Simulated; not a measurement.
Species: the osmium ion Os+. Configuration: [Xe] 4f14 5d6 6s1. Method: scalar-relativistic Kohn-Sham, OLYP, spin-polarised, spherical densities, finite nucleus; open shells are filled with parallel spins first (spin-orbit coupling, left out, can overturn this in heavy ions); Fermi nuclear charge, rms radius 5.4126 fm; computed with a radial shooting solver on a logarithmic mesh with Libxc functionals.

Normalised radial functions P(r) = r R(r), r in bohr:

```
   r/bohr * 4f up, o 6s up (the largest magnitude, 1.37, reaches the edge; | marks zero, & curves that meet)
 0.003014                             *o
 0.004117                             *o
  0.00558                             *o
 0.007562                             *o
  0.01025                             *o
  0.01389                             *o
  0.01882                             &
  0.02551                            o*
  0.03458                           o *
  0.04686                           o *
  0.06351                           o |*
  0.08676                             o  *
   0.1176                             | o   *
   0.1594                             |  o       *
    0.216                             o                 *
   0.2927                         o   |                       *
   0.3967                         o   |                          *
   0.5376                             | o                      *
   0.7286                             |      o          *
   0.9875                             |    o     *
    1.338                          o  |    *
    1.814                  o          | *
    2.478               o             *
    3.358                   o         *
    4.551                        o    *
    6.168                           o *
     8.36                             &
```

4f up: eigenvalue -60.562 eV, 0 radial nodes, <r> = 0.557 bohr, 90 % of the charge inside 0.910 bohr. 6s up: eigenvalue -13.672 eV, 5 radial nodes at r = 0.0210, 0.0839, 0.217, 0.495, 1.20 bohr, <r> = 2.72 bohr, 90 % of the charge inside 3.97 bohr.

Timing: the run behind this took 0.39 s on one thread (processor not recorded).
